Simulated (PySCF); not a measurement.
Job file and geometry (Å, from GFN2-xTB) of an NMR shielding run on SMILES F[C@@H]1C[CH2][GeH2]1, C₃H₇FGe, PySCF, GIAO PBE0/pcSseg-1 NMR shielding, non-relativistic, gas phase; density fitting, a coarse starting grid and PySCF grid level 2 are the driver's defaults:

```
$ OMP_NUM_THREADS=1 python probes_run.py task.json out

{"job": {"kind": "nmr", "xc": "PBE0", "basis": "pcSseg-1"}, "charge": 0, "multiplicity": 1}
F     -0.307217     2.311657     0.289679
C     -0.181879     1.109196    -0.372457
C     -1.081564     0.007683     0.203435
C     -0.163813    -1.222510     0.077237
Ge     1.431966    -0.028838    -0.004417
H     -0.387556     1.317883    -1.425826
H     -1.266368     0.234701     1.253734
H     -2.044021    -0.094154    -0.298251
H     -0.325476    -1.738704    -0.868556
H     -0.277243    -1.943957     0.882595
H      2.491295    -0.221560    -1.067014
H      2.113074     0.267918     1.303815
```

**Question.** Write the output of this run.

**Answer.** 
```
coarse grid: 45560 points
cycle   1  E = -2294.5072122081  dE = -2.084e-01  |g| = 9.592e-01  |ddm| = 3.143e+00
cycle   2  E = -2294.4500162831  dE =  5.720e-02  |g| = 1.083e+00  |ddm| = 1.108e+00
cycle   3  E = -2294.5890007308  dE = -1.390e-01  |g| = 1.172e-01  |ddm| = 7.393e-01
cycle   4  E = -2294.5910617257  dE = -2.061e-03  |g| = 4.396e-02  |ddm| = 9.347e-02
cycle   5  E = -2294.5912817584  dE = -2.200e-04  |g| = 7.132e-03  |ddm| = 2.632e-02
cycle   6  E = -2294.5912911513  dE = -9.393e-06  |g| = 2.627e-03  |ddm| = 8.521e-03
final grid: 95872 points
cycle   7  E = -2294.5913239307  dE =  1.836e-06  |g| = 3.796e-03  |ddm| = 5.518e-03
cycle   8  E = -2294.5913196067  dE =  4.324e-06  |g| = 5.709e-03  |ddm| = 7.773e-03
cycle   9  E = -2294.5913276264  dE = -8.020e-06  |g| = 3.584e-04  |ddm| = 4.518e-03
cycle  10  E = -2294.5913276435  dE = -1.706e-08  |g| = 4.407e-05  |ddm| = 2.439e-04
cycle  11  E = -2294.5913276438  dE = -2.515e-10  |g| = 4.733e-06  |ddm| = 2.755e-05
converged SCF energy = -2294.5913276438

GIAO shielding tensors (ppm)
atom      isotropic    diamagn.    paramagn.     s11        s22        s33       span
  0 F      373.927     472.217     -98.290    296.928    378.851    446.003    149.076
  1 C       90.048     245.250    -155.202     43.918     77.990    148.236    104.317
  2 C      149.371     249.725    -100.353    123.069    152.362    172.683     49.614
  3 C      179.929     249.598     -69.669    163.833    178.083    197.871     34.037
  4 Ge    1438.071    2755.564   -1317.493   1342.854   1408.042   1563.316    220.462
  5 H       26.078      29.695      -3.617     22.990     27.120     28.124      5.134
  6 H       28.959      30.730      -1.771     26.183     27.498     33.196      7.013
  7 H       28.881      29.836      -0.954     24.308     26.694     35.642     11.333
  8 H       30.395      30.112       0.283     26.752     27.265     37.168     10.415
  9 H       30.217      29.674       0.543     26.024     26.469     38.158     12.134
 10 H       26.705      28.342      -1.636     20.910     21.064     38.142     17.232
 11 H       26.889      28.653      -1.764     21.493     22.073     37.102     15.609
```

Relativistic effects, spin–orbit coupling among them, are left out; they matter for Ge and for the light atoms bonded to it.

Size and cost of the density-fitted run: 144 basis functions, 13 s wall time on 1 thread of an Arm Neoverse V2, shared host; peak memory 0.67 GiB.
